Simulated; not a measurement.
Reaction (redistribution): `[CH3][GeH]([F])[Br]` + `O=C=NBCl` → `[CH3][GeH]([F])[N]=C=O` + `ClBBr`

Computed with an electronic-structure code on PBE0-D4/def2-TZVP structures; ΔE is electronic, products minus reactants. CCSD(T)/CBS is the MP2 limit (def2-TZVPP, def2-QZVPP) plus CCSD(T) − MP2 in def2-TZVPP, frozen cores. Functionals use def2-TZVPP. For Br, Ge outer-core shells are correlated without core-valence functions, which leaves a few kJ/mol of doubt a bond. Scalar relativity is left out up to krypton. One conformer a species, not always the lowest.

CCSD(T)/CBS gives +56.3 kJ/mol.

**Question.** Another level gave +69.4 kJ/mol. Which?
A. ωB97X-V/def2-TZVPP
B. RPA@PBE/def2-TZVPP
C. CCSD(T)/def2-TZVPP
D. BHLYP-D4/def2-TZVPP

**Answer.** D. BHLYP-D4 69.4, ωB97X-V 61.6, CCSD(T)/def2-TZVPP 53.7, RPA@PBE/def2-TZVPP 48.7 kJ/mol.

Largest T1 diagnostic among the species: 0.016.

Leaving LDA and LC-ωPBE aside and taking each functional with its dispersion term where it has one, the values, not all of them listed here, spread over 10.5 kJ/mol, from PBE-QIDH to BLYP-D4. In def2-TZVPP, CCSD(T) changes the Hartree–Fock value by −12.6 kJ/mol (the triples alone add −1.0 kJ/mol) and MP2 changes it by −12.9 kJ/mol.

CCSD(T)/CBS has its own doubt, a few kJ/mol and more with outer-core shells, so smaller differences from it don't rank the levels.

Wall-clock times of runs on species here (4 to 10 atoms): BLYP-D4/def2-TZVPP single point (4 runs), 1 to 2.1 s each; BHLYP-D4/def2-TZVPP single point (4 runs), 1.4 to 3.8 s each; PBE0-D4/def2-TZVP relaxation (4 runs), 11 s to 2.7 min each; CCSD(T)/def2-TZVPP single point (4 runs), 6.5 s to 6.2 min each. They ran on 2 to 4 threads of Arm Neoverse V2 (where recorded). Some hosts were shared with other jobs. The program was a development build.
